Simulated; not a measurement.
**Abstraction of Cl: SbH2Cl + InH2 → SbH2 + InH2Cl**

Species: SbH2Cl `[Cl][SbH2]`, singlet; InH2 `[InH2]`, doublet; SbH2 `[SbH2]`, doublet; InH2Cl `[Cl][InH2]`, singlet. A radical takes Cl: the energy is the difference in strength between the Sb–Cl bond broken and the In–Cl bond made.

Shapes, held fixed at every level: PBE0-D4/def2-TZVP. Programs: an electronic-structure code. The zero-point and thermal change to 298 K, harmonic and unscaled (PBE0-D4/def2-TZVP), is +1.2 kJ/mol.

Task: Estimate ΔH(298 K) of this reaction.

Result: The highest level, CCSD(T)/def2-TZVPP, gives ΔH(298 K) = -102.5 kJ/mol; the levels span -117.4 to -92.0. The column of differences is taken from that level and isn't an error. No measured value is set beside it here. Open shells run unrestricted. For atoms past krypton def2 sets carry core potentials with scalar relativity. Outer-core shells of In, Sb are correlated, in sets that cover them unevenly. Core time is wall time times threads, on shared x86 and Arm servers, and rough.

```json
{"level": "MP2/def2-SVP", "kind": "perturbation theory", "ΔH(298 K) (kJ/mol)": "-117.4", "less CCSD(T)/def2-TZVPP": "-14.9", "core time (sum over the molecules)": "–"}
{"level": "r2SCAN-D4/def2-TZVPP", "kind": "meta-GGA", "ΔH(298 K) (kJ/mol)": "-92.0", "less CCSD(T)/def2-TZVPP": "+10.5", "core time (sum over the molecules)": "16 s"}
{"level": "BHLYP-D4/def2-TZVPP", "kind": "global hybrid", "ΔH(298 K) (kJ/mol)": "-95.3", "less CCSD(T)/def2-TZVPP": "+7.2", "core time (sum over the molecules)": "8.2 s"}
{"level": "wB97M-V/def2-TZVPP", "kind": "range-separated hybrid", "ΔH(298 K) (kJ/mol)": "-98.2", "less CCSD(T)/def2-TZVPP": "+4.3", "core time (sum over the molecules)": "30 s"}
{"level": "B2PLYP/def2-TZVPP", "kind": "double hybrid", "ΔH(298 K) (kJ/mol)": "-94.3", "less CCSD(T)/def2-TZVPP": "+8.2", "core time (sum over the molecules)": "14 s"}
{"level": "CCSD(T)/def2-SVP", "kind": "coupled cluster or CI", "ΔH(298 K) (kJ/mol)": "-113.8", "less CCSD(T)/def2-TZVPP": "-11.3", "core time (sum over the molecules)": "5 s"}
{"level": "CCSD/def2-TZVPP", "kind": "coupled cluster or CI", "ΔH(298 K) (kJ/mol)": "-104.6", "less CCSD(T)/def2-TZVPP": "-2.1", "core time (sum over the molecules)": "–"}
{"level": "CCSD(T)/def2-TZVPP", "kind": "coupled cluster or CI", "ΔH(298 K) (kJ/mol)": "-102.5", "less CCSD(T)/def2-TZVPP": "0.0", "core time (sum over the molecules)": "26 s"}
```

Time and hardware: 28 timed runs behind this (inputs of 3 to 4 atoms) needed 0.4 to 16 s of wall time each (median 1.8 s), on 2 to 4 threads of Arm Neoverse V1 (where recorded). For example: CCSD(T)/def2-SVP single point (4 runs), 0.4 to 0.7 s each; BHLYP-D4/def2-TZVPP single point (4 runs), 0.5 to 1 s each; r2SCAN-D4/def2-TZVPP single point (4 runs), 1 to 2 s each; CCSD(T)/def2-TZVPP single point (4 runs), 1.8 to 4.5 s each; wB97M-V/def2-TZVPP single point (4 runs), 1.9 to 3.8 s each; PBE0-D4/def2-TZVP vibrational analysis (4 runs), 2.1 to 16 s each. The times give a sense of scale, and aren't a controlled comparison. Some hosts were shared with other jobs. The program was a development build.
